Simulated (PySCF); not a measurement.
Below is a simulated gas-phase C 1s photoelectron spectrum of `Clc1cccnc1`.

Every computed line was given a Gaussian of 0.8 eV full width at half maximum and an area set by the number of equivalent atoms; the highest printed point is 100. Method: delta-SCF UKS SCAN, pcX-2 on the ionised atom, pcseg-1 elsewhere, spin-free X2C (PySCF 2.14.0).

binding energy (eV), intensity and a bar:
```
    289.8          0 
    289.9          0 
    290.0          1 
    290.1          2 
    290.2          3 #
    290.3          6 ##
    290.4         11 ###
    290.5         18 #####
    290.6         28 ########
    290.7         40 ############
    290.8         53 ################
    290.9         67 ####################
    291.0         81 ########################
    291.1         91 ###########################
    291.2         98 #############################
    291.3        100 ##############################
    291.4         97 #############################
    291.5         89 ###########################
    291.6         79 ########################
    291.7         68 ####################
    291.8         58 #################
    291.9         50 ###############
    292.0         44 #############
    292.1         40 ############
    292.2         36 ###########
    292.3         32 ##########
    292.4         27 ########
    292.5         21 ######
    292.6         15 #####
    292.7         10 ###
    292.8          6 ##
    292.9          4 #
    293.0          2 #
    293.1          1 
    293.2          0 
    293.3          0 
    293.4          0
```

Question: How many maxima does the curve show, and how many computed lines lie under it?

Answer: The curve has 1 maximum (at 291.3 eV). Under it lie 5 lines from 5 inequivalent carbon sites. At this width some lines have no maximum of their own.

Question: Decompose the envelope and assign each component. Numbering: `[Cl:1][c:2]1[cH:3][cH:4][cH:5][n:6][cH:7]1`.

Answer: 
```json
{"position (eV)": "290.94", "relative area": "1", "line": "C 1s", "atoms": "C4", "environment": "aromatic CH carbon"}
{"position (eV)": "291.18", "relative area": "1", "line": "C 1s", "atoms": "C3", "environment": "aromatic CH carbon"}
{"position (eV)": "291.39", "relative area": "1", "line": "C 1s", "atoms": "C5", "environment": "aromatic CH next to a ring nitrogen"}
{"position (eV)": "291.52", "relative area": "1", "line": "C 1s", "atoms": "C7", "environment": "aromatic CH next to a ring nitrogen"}
{"position (eV)": "292.20", "relative area": "1", "line": "C 1s", "atoms": "C2", "environment": "aromatic C–Cl carbon"}
```

Question: What are the centre and the root-mean-square width of the whole band?

Answer: The area-weighted mean of the lines is 291.45 eV. Their own spread about it is 0.43 eV (rms) and each Gaussian has σ = 0.8/2.355 = 0.34 eV; the variances add, which gives 0.54 eV.

Lowest listed C 1s: C4, bonded to 2 C (aromatic in the SMILES) and H. Highest, 1.26 eV above it: C2, bonded to Cl and 2 C (aromatic in the SMILES). The widest gap between neighbouring values is 0.68 eV, between 291.52 and 292.20 eV.

The curve has no shake-up lines and no vibrational structure. Geometry: GFN2-xTB; no solvent, vibrations or thermal averaging.

Time: 50 s of wall time. Hardware: an x86-64 server with one thread, on a shared host.
